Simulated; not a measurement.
Species: Co III. Configuration: [Ar] 3d7. Calculated with a radial shooting solver on a logarithmic mesh with Libxc functionals: Dirac Kohn-Sham, LDA (Slater exchange, Perdew-Wang correlation), spin-unpolarised, spherical densities, point nucleus; open shells fill j = l - 1/2 first.

Normalised radial functions P(r) = r R(r) (large component), r in bohr:

r,3p3/2
0.003852,0.0032
0.004936,0.0051
0.006275,0.0081
0.007978,0.0128
0.01022,0.0203
0.013,0.0316
0.01652,0.0486
0.02117,0.0748
0.02691,0.1116
0.03449,0.1653
0.04384,0.2352
0.05574,0.3234
0.07142,0.4291
0.0908,0.5316
0.1154,0.6080
0.1479,0.6183
0.188,0.5159
0.241,0.2596
0.3063,-0.1259
0.3894,-0.5766
0.499,-0.9791
0.6344,-1.1767
0.8129,-1.1237
1.033,-0.8783
1.314,-0.5634
1.684,-0.2835
2.14,-0.1124
2.721,-0.0325
3.486,-0.0059

3p3/2: eigenvalue -84.034 eV, 1 radial node at r = 0.285 bohr, <r> = 0.821 bohr, 90 % of the charge inside 1.27 bohr.

The run behind this needed 0.13 s of wall time on one thread (processor not recorded).
